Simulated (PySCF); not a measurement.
Species: C4H5F3.
Bonds: C1–C2 (double), C2–C3, C3–C4, C4–F5, C4–F6, C4–F7. Hydrogens: H8, H9 on C1; H10 on C2; H11, H12 on C3.

Method used: PBE0-D3(BJ)/def2-SVP geometry optimisation, gas phase in PySCF 2.14.0.

Task: What internal coordinates does the optimisation give?

Result: 
| bond | length (Å) | order |
| --- | --- | --- |
| C1=C2 | 1.332 | double |
| C2–C3 | 1.496 | single |
| C3–C4 | 1.510 | single |
| C4–F5, C4–F6, C4–F7 | 1.337 | single |
| C1–H8 | 1.093 | single |
| C1–H9 | 1.095 | single |
| C2–H10 | 1.096 | single |
| C3–H11, C3–H12 | 1.101 | single |

Bonds in one row agree within 0.01 Å and their mean is given. Orders are formal, as drawn. A selection of angles:
| angle | degrees |
| --- | --- |
| C2–C1–H8 | 121.4 |
| C2–C1–H9 | 121.6 |
| H8–C1–H9 | 117.1 |
| C1–C2–C3 | 124.3 |
| C1–C2–H10 | 119.8 |
| C3–C2–H10 | 115.9 |
| C2–C3–C4 | 113.0 |
| C2–C3–H11 | 110.8 |
| C4–C3–H11 | 106.2 |
| C4–C3–H12 | 107.5 |
| H11–C3–H12 | 107.6 |
| C3–C4–F5 | 111.1 |
| F5–C4–F6 | 107.4 |

Torsions: C1–C2–C3–C4 128° (anticlinal); C2–C3–C4–F5 179° (antiperiplanar). The mirror-image conformer, all signs reversed, is as good.

Of the pairs four or more bonds apart, F6···H10 is among the closest relative to their van der Waals radii: 2.65 Å, 99 % of the sum of Bondi's values. The 3 C–C bonds span 1.332 Å (C1=C2, drawn double) to 1.510 Å (C3–C4, drawn single), a spread of 0.178 Å.

Point group: C1 (no symmetry element, even within 0.4 Å). No PBE0-D3(BJ)/def2-SVP frequencies stand behind this structure, so it isn't proved a minimum. The numbers are those of one conformer.

Timing: the PBE0-D3(BJ)/def2-SVP geometry optimisation behind this (12 atoms in its input) took 36 s of wall time on one thread (processor not recorded).
